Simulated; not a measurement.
Reactions of C₃H₇NO, SMILES `C=NC(C)O`.

Isolated molecules relaxed with PBE0-D4/def2-TZVP; ΔE leaves out vibrations. CBS: MP2 limit from def2 TZ/QZ plus the TZ coupled-cluster correction, frozen cores. This one scheme is used for every species, atoms too. DFT in def2-TZVPP. No spin–orbit coupling; open shells (•) take unrestricted orbitals. Spin–orbit coupling would lower the free atoms: a little for C, O. One conformer a species, not always the lowest.

```json
{"reaction": "`C=NC(C)O` → `COC(C)=N`", "ωB97M-V (kcal/mol)": "-11.8", "ωB97X-V (kcal/mol)": "-12.2", "CCSD/CBS(def2) (kcal/mol)": "-10.0"}
{"reaction": "`C=NC(C)O` → 3 C• + 7 H• + N• + O•", "ωB97M-V (kcal/mol)": "1134.5", "ωB97X-V (kcal/mol)": "1132.5", "CCSD/CBS(def2) (kcal/mol)": "1111.6"}
{"reaction": "`C=NC(C)O` → `CNC(C)=O`", "ωB97M-V (kcal/mol)": "-28.1", "ωB97X-V (kcal/mol)": "-29.1", "CCSD/CBS(def2) (kcal/mol)": "-25.8"}
{"reaction": "`C=NC(C)O` → `CC(N)C=O`", "ωB97M-V (kcal/mol)": "-8.8", "ωB97X-V (kcal/mol)": "-9.3", "CCSD/CBS(def2) (kcal/mol)": "-8.3"}
{"reaction": "`C=NC(C)O` → `NCC1CO1`", "ωB97M-V (kcal/mol)": "14.4", "ωB97X-V (kcal/mol)": "12.6", "CCSD/CBS(def2) (kcal/mol)": "15.6"}
{"reaction": "`C=NC(C)O` → `C=C(N)OC`", "ωB97M-V (kcal/mol)": "0.1", "ωB97X-V (kcal/mol)": "0.5", "CCSD/CBS(def2) (kcal/mol)": "2.0"}
{"reaction": "`C=NC(C)O` + HCl → `CC(O)Cl` + `C=N`", "ωB97M-V (kcal/mol)": "2.9", "ωB97X-V (kcal/mol)": "3.2", "CCSD/CBS(def2) (kcal/mol)": "3.7"}
{"reaction": "`C=NC(C)O` → `CCC(N)=O`", "ωB97M-V (kcal/mol)": "-33.7", "ωB97X-V (kcal/mol)": "-34.3", "CCSD/CBS(def2) (kcal/mol)": "-31.5"}
{"reaction": "`C=NC(C)O` + `O[Si](O)(F)F` → `CO[Si](O)(F)F` + `C=NCO`", "ωB97M-V (kcal/mol)": "17.6", "ωB97X-V (kcal/mol)": "16.7", "CCSD/CBS(def2) (kcal/mol)": "18.0"}
{"reaction": "`C=NC(C)O` → `C=C(O)NC`", "ωB97M-V (kcal/mol)": "-4.1", "ωB97X-V (kcal/mol)": "-3.5", "CCSD/CBS(def2) (kcal/mol)": "-2.3"}
```

Q: Give the CCSD(T)/CBS values in the same order. (Estimate.)

A: the program gave: -10.0, 1130.3, -25.7, -7.9, 15.8, 2.2, 3.5, -31.2, 18.5, -2.1 kcal/mol.

Largest T1 diagnostic: 0.014, for `CNC(C)=O`.

Wall times of runs on species here (2 to 12 atoms): PBE0-D4/def2-TZVPP single point (14 runs), 0.2 to 5.5 s each; wB97X-V/def2-TZVPP single point (14 runs), 0.6 to 15 s each; B97M-V/def2-TZVPP single point (10 runs), 0.7 to 19 s each; PBE0-D4/def2-TZVP relaxation (14 runs), 0.65 to 93 s each; PBE0-D4/def2-TZVP vibrational analysis (10 runs), 1.5 s to 3.7 min each; CCSD(T)/def2-TZVPP single point (14 runs), 0.25 s to 4.2 min each. They ran on 2 to 4 threads of various AMD EPYC, Arm Neoverse and Intel Xeon processors (where recorded). Some hosts were shared, and the program was a development build.
